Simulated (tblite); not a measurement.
Species: C5H12BFO.
Atom-mapped SMILES: `[CH3:1][O:2][C@@H:3]([CH3:4])[C@H:5]([CH3:6])[BH:7][F:8]` (hydrogens: H9, H10, H11 on C1; H12 on C3; H13, H14, H15 on C4; H16 on C5; H17, H18, H19 on C6; H20 on B7)

Computed with GFN2-xTB (tblite), gas phase: L-BFGS steps from a force-field or distance-geometry start until the largest atomic force falls under 0.01 eV/Å.

Geometry at step 0:
```
atom  x, y, z in Å
C1      2.1059   -1.2853   -0.5016
O2      1.3536   -0.1779   -1.0058
C3      0.4748    0.1241    0.0280
C4      0.8423    1.5347    0.5158
C5     -0.9620    0.2039   -0.3500
C6     -1.7474    0.5526    0.9006
B7     -1.6024   -1.0862   -0.9627
F8     -2.8125   -0.8877   -1.7479
H9      1.3751   -2.0966   -0.3001
H10     2.5484   -1.0107    0.5013
H11     2.9046   -1.5954   -1.1827
H12     0.6593   -0.6005    0.8437
H13     1.2372    2.0975   -0.3122
H14    -0.0917    1.9862    0.8650
H15     1.5351    1.4781    1.3881
H16    -1.0853    1.0388   -1.1000
H17    -2.0936    1.5833    0.8313
H18    -1.0610    0.4187    1.7564
H19    -2.5914   -0.1794    1.0181
H20    -0.9942   -2.0875   -1.1881
```

Problem. Give the atomic forces at this geometry.

Solution. 
```json
{"atom": "C1", "Fx (eV/Å)": "0.116", "Fy (eV/Å)": "0.024", "Fz (eV/Å)": "0.235"}
{"atom": "O2", "Fx (eV/Å)": "1.074", "Fy (eV/Å)": "-1.758", "Fz (eV/Å)": "0.019"}
{"atom": "C3", "Fx (eV/Å)": "0.737", "Fy (eV/Å)": "1.453", "Fz (eV/Å)": "0.848"}
{"atom": "C4", "Fx (eV/Å)": "-0.149", "Fy (eV/Å)": "0.006", "Fz (eV/Å)": "1.459"}
{"atom": "C5", "Fx (eV/Å)": "-1.190", "Fy (eV/Å)": "-0.064", "Fz (eV/Å)": "-1.435"}
{"atom": "C6", "Fx (eV/Å)": "-0.799", "Fy (eV/Å)": "-0.579", "Fz (eV/Å)": "0.923"}
{"atom": "B7", "Fx (eV/Å)": "-1.545", "Fy (eV/Å)": "0.123", "Fz (eV/Å)": "-2.976"}
{"atom": "F8", "Fx (eV/Å)": "2.546", "Fy (eV/Å)": "-0.635", "Fz (eV/Å)": "1.994"}
{"atom": "H9", "Fx (eV/Å)": "0.658", "Fy (eV/Å)": "-0.076", "Fz (eV/Å)": "-0.348"}
{"atom": "H10", "Fx (eV/Å)": "0.025", "Fy (eV/Å)": "-0.201", "Fz (eV/Å)": "-0.961"}
{"atom": "H11", "Fx (eV/Å)": "-0.371", "Fy (eV/Å)": "0.187", "Fz (eV/Å)": "0.004"}
{"atom": "H12", "Fx (eV/Å)": "-0.725", "Fy (eV/Å)": "0.351", "Fz (eV/Å)": "-0.078"}
{"atom": "H13", "Fx (eV/Å)": "0.280", "Fy (eV/Å)": "0.141", "Fz (eV/Å)": "-0.004"}
{"atom": "H14", "Fx (eV/Å)": "0.757", "Fy (eV/Å)": "0.430", "Fz (eV/Å)": "-0.029"}
{"atom": "H15", "Fx (eV/Å)": "-0.232", "Fy (eV/Å)": "0.311", "Fz (eV/Å)": "-0.869"}
{"atom": "H16", "Fx (eV/Å)": "0.179", "Fy (eV/Å)": "-0.698", "Fz (eV/Å)": "0.519"}
{"atom": "H17", "Fx (eV/Å)": "-0.353", "Fy (eV/Å)": "-0.331", "Fz (eV/Å)": "0.404"}
{"atom": "H18", "Fx (eV/Å)": "-0.770", "Fy (eV/Å)": "0.123", "Fz (eV/Å)": "-0.130"}
{"atom": "H19", "Fx (eV/Å)": "0.483", "Fy (eV/Å)": "0.991", "Fz (eV/Å)": "0.095"}
{"atom": "H20", "Fx (eV/Å)": "-0.721", "Fy (eV/Å)": "0.201", "Fz (eV/Å)": "0.330"}
```

The largest, 3.36 eV/Å, acts on B7 (F8 within 3 % of it); the rms over all components is 0.867 eV/Å. The forces sum to zero within rounding, as they must for an isolated molecule in no field.

Problem. Give the force on B7 in Eh/bohr and in nN.

Solution. 3.355 eV/Å ÷ 51.422 = 0.06525 Eh/bohr, and 3.355 eV/Å × 1.602 = 5.38 nN.

Problem. How far is this geometry from the end of the optimisation?

Solution. 1.577 eV above it, and 0.827 Å rms away after alignment. The bonds farthest from their final lengths, with half the difference of the two atoms' forces along the bond (positive lengthens):

| bond | now (Å) | final (Å) | force along bond (eV/Å) |
| --- | --- | --- | --- |
| B7–F8 | 1.456 | 1.355 | -3.09 |
| C5–B7 | 1.565 | 1.633 | +0.30 |
| O2–C3 | 1.390 | 1.453 | +0.76 |
| C3–C5 | 1.488 | 1.533 | +1.18 |
| C5–H16 | 1.129 | 1.091 | -0.96 |
| C1–H10 | 1.130 | 1.093 | -0.58 |

The angle farthest from its final value is C3–C5–B7, 116.8° against 88.9°.

Of the 6 listed bonds off by 0.010 Å or more, this force points towards the final length in 6.

What follows is the cost of the whole relaxation. On Intel Xeon at 2.50 GHz, one thread, no GPU, on a shared host, this took 4.5 s wall.
